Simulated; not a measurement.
Values are calculated unless marked as measured or tabulated.
Correlation energies from several functionals, in hartree. Species: F6+ [He] 2s1; V5+ [Ar]; Se+ [Ar] 3d10 4s2 4p3; Zr4+ [Kr]; Fr4+ [Hg] 6p3. Code: a radial shooting solver on a logarithmic mesh with Libxc functionals. Model: non-relativistic Kohn-Sham, PBE, spin-polarised, spherical densities, point nucleus. Every spin shell is full or empty, so the densities are truly spherical. Functionals are evaluated on that one density, not self-consistently.

functional        F6+       V5+      Se+     Zr4+     Fr4+
PW92         -0.23345   -1.6182  -2.9851  -3.4742  -8.8839
VWN5         -0.23452   -1.6259  -2.9995  -3.4898  -8.9199
PZ           -0.23272   -1.6153  -2.9793  -3.4725  -8.8909
Chachiyo     -0.22985   -1.5930  -2.9397  -3.4277  -8.7901
PBE         -0.057736  -0.77570  -1.5860  -1.8551  -5.2247
PBEsol      -0.075158  -0.90026  -1.8161  -2.1174  -5.8445
LYP         -0.079163  -0.82522  -1.5824  -1.8258  -4.5716
P86         -0.076213  -0.89367  -1.8037  -2.1141  -5.8721
PW91        -0.072586  -0.85687  -1.7237  -2.0184  -5.6107
AM05         -0.20440   -1.4757  -2.7579  -3.2179  -8.3879
OP (B88)    -0.081320  -0.81058  -1.5218  -1.7764  -4.4850
TPSS        -0.055968  -0.78021  -1.5890  -1.8585  -5.2202
revTPSS     -0.058344  -0.79454  -1.6133  -1.8825  -5.2604
SCAN        -0.057728  -0.75972  -1.5934  -1.8430  -5.2518
r2SCAN      -0.057839  -0.76758  -1.6055  -1.8595  -5.2707

Time and hardware: 5 timed runs behind this needed 0.13 to 0.46 s of wall time each (median 0.27 s), on one thread (processor not recorded).
